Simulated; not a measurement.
Computed with an electronic-structure code on PBE0-D4/def2-TZVP structures; ΔE is electronic, products minus reactants. CCSD(T)/CBS adds triple-zeta CCSD(T) − MP2 to the extrapolated MP2 energy (def2 sets, frozen cores). DFT in def2-TZVPP. One conformer a species, not always the lowest.

`N#CC(N)(F)[SiH3]` + `C1=CCCC1` → `N#CC1=CCCC1` + `NC(F)[SiH3]`  (formal exchange of groups at a C–C bond)

| species | PBE0 energy (Eh) |
| --- | --- |
| `N#CC(N)(F)[SiH3]` | -577.71127 |
| `C1=CCCC1` | -195.15675 |
| `N#CC1=CCCC1` | -287.33216 |
| `NC(F)[SiH3]` | -485.55176 |

**Question.** Work out ΔE.

**Answer.** ΔE = (-287.33216) + (-485.55176) − (-577.71127) − (-195.15675) = -0.01590 Eh = -10.0 kcal/mol. CCSD(T)/CBS gives -8.6 kcal/mol.

Largest T1 diagnostic among the species: 0.013.

In def2-TZVPP, CCSD(T) changes the Hartree–Fock value by +1.2 kcal/mol (the triples alone add −0.0 kcal/mol) and MP2 changes it by +0.7 kcal/mol.

Wall-clock times of runs on species here: PBE0-D4/def2-TZVP vibrational analysis (3 runs), 2.1 to 2.7 min each. They ran on 2 to 4 threads of AMD EPYC 7R13 or Arm Neoverse V1, plus one NVIDIA H100 GPU for one of the runs. Shared hosts and GPUs; development build.
